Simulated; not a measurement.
Relaxing a trial structure of CFISi

The starting geometry of this gas-phase singlet was optimised with GFN2-xTB; its bonds are those of `FC(=[Si])I`.

```csv
atom,x (Å),y (Å),z (Å)
C,0.0530,0.1639,-0.3757
F,-0.3566,1.4064,-0.0152
I,-1.3533,-1.4008,0.0971
Si,1.5619,-0.3416,-1.1689
```

**Question.** Predict what becomes of its bonds when it is optimised with B3LYP-D3(BJ)/def2-SVP.

**Answer.** A new bond forms, giving a structure with I3 bridging C1 and Si4, given below by its coordinates. Contacts that close: I3–Si4 (3.35 → 2.84 Å).

The energy falls by 0.18 eV over 9 steps:

```json
{"step": "1", "E − E(last) (eV)": "0.184"}
{"step": "2", "E − E(last) (eV)": "0.138"}
{"step": "3", "E − E(last) (eV)": "0.082"}
{"step": "4", "E − E(last) (eV)": "0.046"}
{"step": "5", "E − E(last) (eV)": "0.018"}
{"step": "6", "E − E(last) (eV)": "0.004"}
{"step": "7", "E − E(last) (eV)": "0.000"}
{"step": "8", "E − E(last) (eV)": "0.000"}
{"step": "9", "E − E(last) (eV)": "0.000"}
```

Final geometry (Å):

```
atom    x (Å)    y (Å)    z (Å)
   C   0.1145   0.3998  -0.3733
   F  -0.4129   1.5174   0.0286
   I  -1.1324  -1.4974  -0.0261
  Si   1.3358  -0.5917  -1.0919
```

Frequencies at the end are all real (lowest 132 cm⁻¹). Atoms past krypton carry core potentials, without spin–orbit terms. Run with an electronic-structure code, 72 s on 1 thread of Intel(R) Xeon(R) Processor @ 2.50GHz (Skylake/Cascade Lake), with other jobs on the host.
